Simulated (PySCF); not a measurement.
## Orbital energies and ionisation energy

Compound: C₃H₁₃NO₂Si₃.
SMILES with atom numbers: `[CH3:1][N:2]([CH3:3])[C:4](=[O:5])[SiH2:6][O:7][SiH2:8][SiH3:9]` (hydrogens: H10, H11, H12 on C1; H13, H14, H15 on C3; H16, H17 on Si6; H18, H19 on Si8; H20, H21, H22 on Si9)

Structure used (PBE0-D3(BJ)/def2-SVP), in Å, numbered top down from 1:
```xyz
22
C3H13NO2Si3 angstrom
C     -3.631   -0.891   -0.356
N     -2.297   -0.395   -0.121
C     -2.066    1.011   -0.325
C     -1.335   -1.255    0.288
O     -1.524   -2.453    0.475
Si     0.498   -0.918    0.683
O      1.046    0.649    0.488
Si     2.454    1.535    0.356
Si     4.158    0.219   -0.589
H     -3.936   -0.712   -1.401
H     -3.636   -1.969   -0.154
H     -4.357   -0.390    0.307
H     -1.023    1.262   -0.096
H     -2.276    1.297   -1.371
H     -2.722    1.614    0.327
H      1.272   -1.810   -0.227
H      0.674   -1.332    2.101
H      2.170    2.724   -0.502
H      2.874    2.023    1.706
H      3.765   -0.236   -1.959
H      5.418    1.019   -0.683
H      4.410   -0.984    0.263
```

Level: wB97X-D/def2-SVPD (PySCF). Frontier orbitals with their largest atomic shares (Löwdin; up to four atoms above 4 %):

```csv
orbital,ε (eV),main atoms
HOMO−3,-10.71,"O7 28 %, Si8 14 %, Si6 13 %, H17 12 %"
HOMO−2,-9.88,"Si9 28 %, Si8 25 %, O7 18 %, H19 6 %"
HOMO−1,-9.12,"N2 41 %, O5 26 %, C4 7 %, C3 7 %"
HOMO,-9.07,?
LUMO,1.17,"Si8 27 %, Si9 18 %, Si6 10 %, O7 9 %"
LUMO+1,1.47,"C4 28 %, Si6 19 %, O5 19 %, N2 13 %"
LUMO+2,1.87,"Si9 32 %, Si8 17 %, Si6 10 %, H22 7 %"
```

Problem. What vertical ionisation energy does ΔSCF give, and how far is −ε(HOMO) from it?

Solution. ΔSCF: 9.09 eV (877 kJ/mol; threshold wavelength 136 nm); ⟨S²⟩ of the doublet left behind is 0.757, against 0.75 for a pure doublet. −ε(HOMO) is 9.07 eV, 0.02 eV below it. For the exact functional −ε(HOMO) would equal the first vertical ionisation energy; wB97X-D (range-separated hybrid) comes within 0.02 eV of that here. Holes in the HOMO−1 and HOMO−2 were tried too where these lie within 1.2 eV of the HOMO; the lowest converged state counts.

Problem. On which atoms does the HOMO lie?

Solution. O5 (carbonyl oxygen) 55 %, C4 (carbonyl carbon) 16 %, Si6 (oxygen-bound silicon) 10 %, N2 (nitrogen bound to a carbonyl carbon) 6 %. The HOMO−1 lies 0.05 eV lower.

Problem. How many of the 10 lowest singlet excitations (vertical TDDFT, same level) lie below the ionisation energy?

Solution. All 10; they run from 5.01 to 7.60 eV.

Problem. With α = 135.6 au, estimate the like-pair dispersion coefficient by London's formula C6 = (3/4)α²I.

Solution. I = 0.3339 Eh, so C6 ≈ 4600 au, a rough estimate.

Problem. What kinetic energy would electrons from this vertical process carry with Lyman-α light (10.199 eV)?

Solution. 10.20 − 9.09 = 1.11 eV.

Geometry: PBE0-D3(BJ)/def2-SVP, one conformer, isolated molecule.

These values come from a run that also computed excited states and ΔSCF ions. Time: 9.2 min; peak memory 1.5 GiB. Hardware: Arm Neoverse V2, one thread, shared host.

Note: wB97X-D ran without an empirical dispersion term, which enters the total energy and its gradient alone.
